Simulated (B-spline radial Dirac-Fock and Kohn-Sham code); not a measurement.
Auger decay of the 4d3/2 hole in At²⁺

System: the At²⁺ ion, 1s2 2s2 2p6 3s2 3p6 3d10 4s2 4p6 4d10 4f14 5s2 5p6 5d10 6s2 6p3.

Model: independent-particle radiative and Coulomb Auger rates from relativistic LDA hole-state orbitals, with Dirac-Fock energies. Program: a radial B-spline solver. Kinetic energies are configuration averages from the vacuum level; the two-hole energies are estimated from single-hole states.

```
transition  kinetic energy (eV)  width (meV)  share (%)
   N4-N6N6                58.06          425        6.2
   N4-N6N7                63.46         1360       19.9
   N4-N6O1                75.03          672        9.8
   N4-N7O1                81.32         55.0        0.8
   N4-N6O2                    –          562        8.2
   N4-N7O2                    –          100        1.5
   N4-N6O3                159.0          752       11.0
   N4-N6O4                238.3          681       10.0
   N4-N6O5                242.4          707       10.3
   N4-N7O4                244.3          752       11.0
   N4-O1O4                246.4         69.6        1.0
   N4-N6P1                270.6          110        1.6
   N4-N6P3                288.5         49.5        0.7
   N4-O3O4                328.5         88.1        1.3
   N4-O4O4                406.2         49.5        0.7
   N4-O4O5                410.0         97.3        1.4
```

A dash stands for an energy that rests on an unreliable hole state.

Coster-Kronig rates are the weakest part of this model and often come out 1.5 to 2.5 times too large. The listed channels hold 95 % of the non-radiative rate. Summed by principal shells, of 6.85 eV in all: NNO 63.7 %, NNN 26.5 %, NOO 6.4 %, NNP 3.1 %, NOP 0.4 %.

Values without a named source are computed, but for edge energies of neutral atoms, which are taken from tables.
